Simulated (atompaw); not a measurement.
Plane-wave convergence, PAW (atompaw) potential for protactinium

protactinium, PAW, made with atompaw 4.2.0.5 (PBE, scalar-relativistic). Core [Xe] 4f14 5d10, reference 5f2 6s2 6p6 6d1 7s2 7p0. Waves: 6s (bound): rc 2.60 bohr; 7s (bound): rc 3.00 bohr; 6p (bound): rc 3.00 bohr; 7p (bound, empty): rc 3.00 bohr; 6d (bound): rc 3.00 bohr; 6d channel at 1.1 Ry: rc 3.00 bohr; 5f (bound): rc 3.00 bohr; 5f channel at 4.95 Ry: rc 1.70 bohr. Local part: bessel scheme, radius 2.60 bohr. Core correction: smooth core density matched at 2.85 bohr. Augmentation charge: sinc compensation charge, radius 2.60 bohr; PAW radius 3.00 bohr; waves and projectors: custom polynom vanderbiltortho.

The pseudo-atom Hamiltonian at the reference potential is diagonalised in spherical Bessel functions j_l(qr) that vanish at 20 bohr, with q² up to the cutoff. All-electron valence levels (Ry): 6s -3.3570, 7s -0.3059, 6p -1.6463, 7p -0.0856, 6d -0.1739, 5f -0.1727.

How do the lowest levels (Ry) of each channel move with the cutoff, and are there ghosts?

```csv
cutoff (Ry),s #1,s #2,p #1,p #2,p #3,d #1,f #1,Σ f·Δε (mRy)
8,-3.3560,-0.3056,-1.6449,-0.0853,0.0498,-0.1729,-0.1079,141.1
10,-3.3561,-0.3058,-1.6454,-0.0854,0.0498,-0.1737,-0.1573,38.5
15,-3.3568,-0.3059,-1.6462,-0.0855,0.0497,-0.1738,-0.1713,3.8
18,-3.3570,-0.3059,-1.6462,-0.0855,0.0497,-0.1739,-0.1718,2.2
25,-3.3570,-0.3059,-1.6463,-0.0855,0.0497,-0.1739,-0.1726,0.3
30,-3.3570,-0.3059,-1.6463,-0.0855,0.0497,-0.1739,-0.1726,0.2
400,-3.3570,-0.3059,-1.6463,-0.0855,0.0497,-0.1739,-0.1726,0.0
```

Result: no extra level below or beside the all-electron valence levels (s, p, d, f tested); 10 mRy is reached at 15 Ry and 1 mRy at 21 Ry.

Cost: the atompaw run behind this took 22 s of wall time on one thread (processor not recorded).
